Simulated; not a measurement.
Reaction (cleavage of the B–Si bond): `[SiH3]B1OCO1` + NH₃ → `NB1OCO1` + SiH₄

Gas-phase electronic energies from the program, PBE0-D4/def2-TZVP geometries. CBS: MP2 limit from def2 TZ/QZ plus the TZ coupled-cluster correction, frozen cores. This one scheme is used for every species. Functionals use def2-TZVPP. Each species was taken in one conformer, which may not be the lowest.

```tsv
level	ΔE (kJ/mol)	difference from CCSD(T)/CBS
r2SCAN-D4	-114.5	-4.6
B2PLYP	-117.6	-7.7
r2SCAN	-114.9	-5.0
PBE0	-111.8	-1.9
HF/def2-TZVPP	-135.9	-26.0
MP2/def2-TZVPP	-117.3	-7.4
CCSD/def2-TZVPP	-115.8	-5.9
MP2/def2-QZVPP	-116.1	-6.2
SCS-MP2/def2-QZVPP	-117.2	-7.3
MP2/CBS(def2)	-115.3	-5.4
CCSD(T)/CBS	-109.9	0
```

Largest T1 diagnostic among the species: 0.015.

In def2-TZVPP, CCSD(T) changes the Hartree–Fock value by +23.9 kJ/mol (the triples alone add +3.9 kJ/mol) and MP2 changes it by +18.6 kJ/mol. From PBE to PBE0 (25 % exact exchange), in def2-TZVPP and without D4, ΔE moves by −8.2 kJ/mol.

CCSD(T)/CBS has its own doubt, a few kJ/mol and more with outer-core shells, so smaller differences from it don't rank the levels.

Wall times of runs on species here (4 to 10 atoms): PBE0-D4/def2-TZVPP single point (4 runs), 0.45 to 2.6 s each; CCSD(T)/def2-TZVPP single point (4 runs), 1 to 95 s each. They ran on 2 to 4 threads of AMD EPYC 7R13 or Arm Neoverse V2 (where recorded). Some hosts were shared, so the times are rough. The program was a development build.
